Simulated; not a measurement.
Calculated with an electronic-structure code (gas phase, PBE0-D4/def2-TZVP geometries, no zero-point term in ΔE). CCSD(T)/CBS adds triple-zeta CCSD(T) − MP2 to the extrapolated MP2 energy (def2 sets, frozen cores). DFT in def2-TZVPP. Each species was taken in one conformer, which may not be the lowest.

Consider the ligand exchange at the Si–C bond: `O[SiH](F)C[SiH3]` + `NCS` → `NCS[SiH3]` + `C[SiH](O)F`.

`O[SiH](F)C[SiH3]`:

Z-matrix (Å, degrees):
```
Si
F 1 1.601
C 1 1.851 2 107.0
O 1 1.633 2 109.6 3 -123.6
H 1 1.476 2 108.0 3 122.1
Si 3 1.878 1 115.4 2 57.8
H 3 1.096 1 107.9 2 179.4
H 3 1.096 1 109.4 2 -64.5
H 4 0.958 1 119.2 2 67.4
H 6 1.487 3 110.1 1 52.3
H 6 1.485 3 110.4 1 -67.8
H 6 1.487 3 110.3 1 171.9
```

`NCS`:

Cartesian coordinates in Å:
```
N 0.818 0.072 0.788
C 0.092 -0.283 -0.409
S -1.626 -0.748 -0.072
H 1.791 0.254 0.570
H 0.434 0.907 1.211
H 0.542 -1.180 -0.838
H 0.074 0.481 -1.196
H -2.125 0.498 -0.055
```

`NCS[SiH3]`:

```xyz
11

N    -1.501    1.361    0.941
C    -0.588    0.791   -0.013
S     0.904    0.234    0.894
Si    1.533   -1.321   -0.410
H    -2.241    1.872    0.478
H    -1.915    0.647    1.527
H    -0.290    1.565   -0.721
H    -0.978   -0.065   -0.582
H     0.448   -2.322   -0.597
H     2.710   -1.950    0.237
H     1.917   -0.812   -1.754
```

`C[SiH](O)F`:

Cartesian coordinates in Å:
```
C -0.995 -0.226 0.543
Si 0.553 -0.247 -0.471
O 1.116 1.247 -0.817
F 1.653 -1.059 0.363
H -1.335 -1.244 0.745
H -1.793 0.303 0.015
H -0.834 0.269 1.504
H 0.399 -0.919 -1.777
H 1.235 1.876 -0.104
```

| level | ΔE (kJ/mol) |
| --- | --- |
| ωB97X-V | -51.6 |
| SCS-MP2/def2-TZVPP | -52.1 |
| MP2/def2-QZVPP | -55.1 |
| SCS-MP2/def2-QZVPP | -53.7 |

(1) What does CCSD(T)/CBS give? (Best estimate.)

Largest T1 diagnostic among the species: 0.011.

Answers

(1) The program gave: -52.7 kJ/mol. The listed levels differ from it by 1.1, 0.6, -2.4, -1.0 kJ/mol.

CCSD(T)/CBS has its own doubt, a few kJ/mol and more with outer-core shells, so smaller differences from it don't rank the levels.

Wall-clock times of runs on species here (8 to 12 atoms): PBE0-D4/def2-TZVPP single point (4 runs), 1.8 to 5.5 s each; wB97X-V/def2-TZVPP single point (4 runs), 5.5 to 13 s each; MP2/def2-QZVPP single point (4 runs), 11 to 50 s each; PBE0-D4/def2-TZVP relaxation (4 runs), 16 to 72 s each; CCSD(T)/def2-TZVPP single point (4 runs), 24 s to 4.8 min each; PBE0-D4/def2-TZVP vibrational analysis (3 runs), 53 s to 1.8 min each. They ran on 2 to 4 threads of various Arm Neoverse and Intel Xeon processors (where recorded). Some hosts were shared, so the times are rough. The program was a development build.
